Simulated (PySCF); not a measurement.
Proton-shift isomers of Oc1ccncc1. Gas-phase values, no solvent. One relaxed conformer stands for each flexible species; it need not be the lowest. Strings in code marks are SMILES.

Calculation: PBE-D3(BJ)/def2-TZVP // B3LYP-D3(BJ)/def2-SVP run with PySCF. 

```json
[
 {"species": "`n1ccc(O)cc1` (H–O–C–C torsion 0°)", "HOMO (eV)": "-5.84", "S1 oscillator strength": "0.000"},
 {"species": "`O=C1C=CN=CC1`", "HOMO (eV)": "-5.81", "S1 oscillator strength": "0.000"},
 {"species": "`O=c1cc[nH]cc1`", "HOMO (eV)": "-4.93", "S1 oscillator strength": "0.000"}
]
```
